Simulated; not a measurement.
Values are calculated unless marked as measured or tabulated.
Species: neutral plutonium. Configuration: [Rn] 5f6 7s2 (the NIST ground configuration). Code: a radial shooting solver on a logarithmic mesh with Libxc functionals. Model: Dirac Kohn-Sham, PBE, spin-unpolarised, spherical densities, point nucleus; open shells are shared between the two j in proportion to 2j + 1.

Spin-orbit splittings of the eigenvalues, e(l+1/2) - e(l-1/2), with zeta = 2 splitting/(2l+1) and mean radii in bohr:

| shell | occ. | splitting (eV) | zeta (eV) | <r> j=l-1/2 | <r> j=l+1/2 |
|---|---|---|---|---|---|
| 2p | 6 | 4265 | 2843 | 0.04412 | 0.05464 |
| 3p | 6 | 988.4 | 659.0 | 0.1336 | 0.1525 |
| 3d | 10 | 197.9 | 79.17 | 0.1313 | 0.1369 |
| 4p | 6 | 260.5 | 173.7 | 0.3069 | 0.3440 |
| 4d | 10 | 47.53 | 19.01 | 0.3398 | 0.3508 |
| 4f | 14 | 12.62 | 3.605 | 0.3379 | 0.3433 |
| 5p | 6 | 63.22 | 42.15 | 0.6641 | 0.7436 |
| 5d | 10 | 9.391 | 3.756 | 0.8282 | 0.8563 |
| 5f | 6 | 1.010 | 0.2887 | 1.411 | 1.488 |
| 6p | 6 | 9.870 | 6.580 | 1.594 | 1.856 |

Time and hardware: the calculation behind this took 0.29 s on one thread (processor not recorded).
